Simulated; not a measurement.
W+, configuration [Xe] 4f14 5d4 6s1.

Method: Dirac Kohn-Sham, SOGGA, spin-unpolarised, spherical densities, finite nucleus; open shells are shared between the two j in proportion to 2j + 1; Fermi nuclear charge, rms radius 5.3658 fm; computed with a radial shooting solver on a logarithmic mesh with Libxc functionals.

Energy parts (eV):
total: -439672.43
kinetic: 495090.22
electron-nucleus: -1097653.11
Hartree: 171583.53
exchange-correlation: -8693.07

Orbitals (lengths in bohr, moments of r in powers of bohr):
orbital,occ.,eigenvalue (eV),<r>,small-component weight
1s1/2,2,-69353.42,0.01835,7.78e-02
2s1/2,2,-11969.11,0.07697,1.76e-02
2p1/2,2,-11449.83,0.06366,1.77e-02
2p3/2,4,-10097.92,0.07162,1.60e-02
3s1/2,2,-2761.829,0.2006,5.80e-03
3p1/2,2,-2529.792,0.1906,5.75e-03
3p3/2,4,-2237.496,0.2054,5.25e-03
3d3/2,4,-1845.395,0.1797,5.14e-03
3d5/2,6,-1781.805,0.1842,5.00e-03
4s1/2,2,-575.2800,0.4496,1.91e-03
4p1/2,2,-478.9542,0.4547,1.82e-03
4p3/2,4,-411.1392,0.4880,1.63e-03
4d3/2,4,-252.6144,0.5048,1.44e-03
4d5/2,6,-240.1175,0.5163,1.39e-03
5s1/2,2,-86.2648,1.068,4.27e-04
5p1/2,2,-57.7254,1.177,3.50e-04
5p3/2,4,-47.8897,1.282,2.98e-04
4f5/2,6,-41.7652,0.6031,9.82e-04
4f7/2,8,-39.5272,0.6128,9.60e-04
5d3/2,1.6,-12.1380,1.922,1.35e-04
6s1/2,1,-12.0941,2.954,5.74e-05
5d5/2,2.4,-11.3569,1.995,1.25e-04

The highest occupied level is 5d5/2 at -11.357 eV. Summed over all electrons, <r^2> = 53.87 bohr^2, which gives a Langevin (diamagnetic) susceptibility term of -42.7 x 10^-6 cm^3/mol. The density falls to 0.001 e/bohr^3 at r = 4.31 bohr. The electron density at the nucleus is 1.422e+06 e/bohr^3. For comparison, the ionisation energy in NIST's Atomic Spectra Database is 16.4 eV (semi-empirical). In exact Kohn-Sham theory the highest level is minus the ionisation energy, but local and semilocal functionals leave it too shallow, through self-interaction and a potential that decays too fast; potentials with the right tail come closer.

Beside tabulated values, note that spin-unpolarised runs miss the spin-polarisation part of the exchange energy of open shells.

Time and hardware: the run behind this took 0.24 s on one thread (processor not recorded).
